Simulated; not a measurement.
All-electron atom: Cm III in [Rn] 5f8.

Method: scalar-relativistic Kohn-Sham, PBE, spin-polarised, spherical densities, finite nucleus; open shells are filled with parallel spins first (spin-orbit coupling, left out, can overturn this in heavy ions); Fermi nuclear charge, rms radius 5.8153 fm; computed with a radial shooting solver on a logarithmic mesh with Libxc functionals.

Energy parts (hartree):
part                       energy
total                 -31198.8672
kinetic                37331.9698
electron-nucleus      -79521.5087
Hartree                11500.5168
exchange-correlation    -509.8450

Orbitals (lengths in bohr, moments of r in powers of bohr):
orbital  occ.  eigenvalue (hartree)   <1/r>      <r>       <r^4>
1s down     1             -4730.049   132.6  0.01280   1.558e-07
1s up       1             -4730.048   132.6  0.01280   1.558e-07
2s up       1             -899.5581   31.29  0.05371  0.00002087
2s down     1             -899.5574   31.29  0.05371  0.00002087
2p up       3             -736.2523   25.51  0.05065  0.00001985
2p down     3             -736.2517   25.51  0.05065  0.00001985
3s up       1             -230.5866   11.49   0.1387   0.0007340
3s down     1             -230.5620   11.49   0.1387   0.0007339
3p up       3             -185.6930   9.879   0.1439   0.0009044
3p down     3             -185.6670   9.880   0.1439   0.0009043
3d up       5             -149.1533   9.118   0.1312   0.0007024
3d down     5             -149.1330   9.118   0.1312   0.0007023
4s up       1             -60.53980   5.029   0.2989     0.01450
4s down     1             -60.52410   5.029   0.2989     0.01450
4p up       3             -45.89209   4.376   0.3237     0.02056
4p down     3             -45.87919   4.376   0.3237     0.02055
4d up       5             -31.99636   3.952   0.3351     0.02550
4d down     5             -31.98201   3.952   0.3351     0.02547
4f up       7             -17.59558   3.613   0.3275     0.02743
4f down     7             -17.57225   3.613   0.3274     0.02734
5s up       1             -14.06329   2.298   0.6143      0.2485
5s down     1             -13.98587   2.305   0.6129      0.2462
5p up       3              -9.45153   1.968   0.6938      0.4154
5p down     3              -9.35010   1.976   0.6919      0.4110
5d up       5              -4.82325   1.644   0.8077      0.8270
5d down     5              -4.70025   1.651   0.8053      0.8211
6s up       1              -2.48464  0.9773    1.353       6.019
6s down     1              -2.36557  0.9667    1.365       6.293
6p up       3              -1.39990  0.7639    1.689       15.44
6p down     3              -1.31194  0.7477    1.720       16.83
5f up       7              -0.66511   1.070    1.254       8.359
5f down     1              -0.54421   1.044    1.307       11.32

The highest occupied level is 5f down at -14.809 eV. For comparison, the ionisation energy in NIST's Atomic Spectra Database is 20.1 eV (semi-empirical). In exact Kohn-Sham theory the highest level is minus the ionisation energy, but local and semilocal functionals leave it too shallow, through self-interaction and a potential that decays too fast; potentials with the right tail come closer. Spin moment in Bohr magnetons: 6. The spin density at the nucleus is -18.63 e/bohr^3 (1s 0.04, 2s -2.49, 3s -19.39, 4s 18.66, 5s -73.80, 6s 58.35).

Cost: the calculation behind this took 0.32 s (wall time) on one thread (processor not recorded).
